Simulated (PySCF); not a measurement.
A PySCF script (with the pyscf-properties extension) for the NMR shieldings of `[F][AlH][CH2][AsH2]`, CH5AlAsF, on a GFN2-xTB geometry:

```python
import basis_set_exchange as bse
import numpy as np
from pyscf import gto, dft
from pyscf.prop import nmr

atoms = """
F     2.488768    0.140808   -1.493961
Al    1.093600    0.431164   -0.661394
C    -0.069040   -0.993101    0.091614
As   -1.614789   -0.061115    0.931513
H     0.762215    1.915077   -0.516111
H     0.402952   -1.619270    0.862441
H    -0.465658   -1.704449   -0.647226
H    -0.772374    0.987743    1.616439
H    -1.812114    0.909137   -0.208495
"""
names = dict.fromkeys(["F", "Al", "C", "As", "H"], "pcSseg-1")
basis = {el: gto.basis.parse(bse.get_basis(n, elements=[el], fmt="nwchem")) for el, n in names.items()}
mol = gto.M(atom=atoms, basis=basis, charge=0, verbose=0)
mf = dft.RKS(mol, xc="PBE0")
mf.grids.level = 2
mf.grids.alignment = dft.numint.BLKSIZE   # the property module wants whole blocks of grid points
mf.conv_tol = 1e-9
mf.kernel()

calc = nmr.RKS(mf)   # GIAO
C = mf.mo_coeff
Co = C[:, mf.mo_occ > 0]
resp = mf.gen_response(singlet=True, hermi=2)
def vind(x):   # induced exchange potential for any number of trial vectors
    d = np.einsum("pi,xij,qj->xpq", C, 2 * x.reshape(-1, C.shape[1], Co.shape[1]), Co, optimize=True)
    return np.einsum("xpq,pi,qj->xij", resp(d - d.transpose(0, 2, 1)), C, Co, optimize=True).ravel()
mo1, _ = nmr.rhf.solve_mo1(calc, with_cphf=vind)
sigma = calc.kernel(mo1)
for i, s in enumerate(sigma):   # ppm
    print("%2d %-2s %9.2f" % (i, mol.atom_pure_symbol(i), np.trace(s) / 3))
```

Question: What are the results?

Answer: 
```
 0 F     288.80
 1 Al    378.94
 2 C     199.64
 3 As   1695.48
 4 H      26.83
 5 H      31.51
 6 H      31.52
 7 H      28.75
 8 H      28.75
```

These numbers come from an equivalent density-fitted implementation of the same equations, which agrees with the script to about 0.01 ppm for H and up to a few tenths of a ppm for heavy atoms, so last digits may differ.

Relativistic effects, spin–orbit coupling among them, are left out; they matter for As and for the light atoms bonded to it.

Size and cost of the density-fitted run: 124 basis functions, 25 s wall time on 1 thread of an Arm Neoverse N1, shared host; peak memory 0.6 GiB.
